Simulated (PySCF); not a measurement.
Choosing a molecule for a target property.

All species are isolated and taken at one optimised geometry, non-relativistic unless stated. Electronic properties by PySCF.

Dipoles, sizes and rotational constants follow the conformer. The torsions of the flexible species, by atom-mapped SMILES:
- `[CH2:1]=[CH:2][C@@H:3]1[O:4][C:5](=[O:6])[C:7]([CH3:8])=[C:9]1[F:10]`: C1–C2–C3–O4 -137°
- `[CH3:1][S:2][c:3]1[cH:4][cH:5][cH:6][cH:7][cH:8]1`: C1–S2–C3–C4 1°
- `[CH3:1][CH2:2][P@H+:3]1[CH2:4][C@@H:5]([CH:6]([CH3:7])[CH3:8])[CH2:9]1`: C1–C2–P3–C4 -171°, C4–C5–C6–C7 174°
- `[CH2:1]=[CH:2][P:3]([CH3:4])[CH2:5][CH2:6][CH2:7][CH3:8]`: C1–C2–P3–C4 -133°, C2–P3–C5–C6 -75°, P3–C5–C6–C7 -179°, C5–C6–C7–C8 179°

Question: Wanted: HOMO–LUMO gap above 6.7 eV (PBE0/pcSseg-1) and smallest rotational constant below 0.6 GHz (GFN2-xTB), at GFN2-xTB geometries. Which candidate meets both?
A. `C=C[C@@H]1OC(=O)C(C)=C1F`
B. `C=CP(C)CCCC`
C. `CSc1ccccc1`
D. `CC[P@H+]1C[C@@H](C(C)C)C1`

Answer: D. Computed values:
| species | HOMO–LUMO gap | smallest rotational constant |
| --- | --- | --- |
| CSc1ccccc1 | 5.82 eV | 0.927 GHz |
| C=CP(C)CCCC | 6.50 eV | 0.657 GHz |
| C=C[C@@H]1OC(=O)C(C)=C1F | 6.80 eV | 0.774 GHz |
| CC[P@H+]1C[C@@H](C(C)C)C1 | 8.16 eV | 0.572 GHz |

Time and hardware: 4 timed runs behind this (PBE0/pcSseg-1 NMR shielding; inputs of 16 to 27 atoms) took 19 s to 2.2 min of wall time each, on one thread of Arm Neoverse V1 (where recorded). Some hosts were shared with other jobs.
